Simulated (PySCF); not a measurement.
All values below come from PBE-D3(BJ)/def2-TZVP // B3LYP-D3(BJ)/def2-TZVP (PySCF 2.14.0). Gas-phase values, no solvent. One relaxed conformer stands for a flexible species; it need not be the lowest. Excitations are Tamm–Dancoff values on a coarser integration grid. The basis has no diffuse functions, so Rydberg states are missing or too high.

Reference species (SMILES): `BCOB` (neutral, multiplicity 1).

The S1–T1 gap (TDA) is 0.07 eV and the HOMO–LUMO gap is 4.32 eV. The HOMO comes out as -7.09 eV and the S1 oscillator strength is 0.001.

Changed species: `BOBC`.

Problem. Predict the effect on the S1–T1 gap (TDA), HOMO–LUMO gap, HOMO and S1 oscillator strength.

Solution. the S1–T1 gap (TDA) increases by 0.48 eV, to 0.55 eV; the HOMO–LUMO gap goes up by 1.28 eV, to 5.60 eV; the HOMO decreases by 0.14 eV, to -7.23 eV; the S1 oscillator strength stays essentially unchanged.
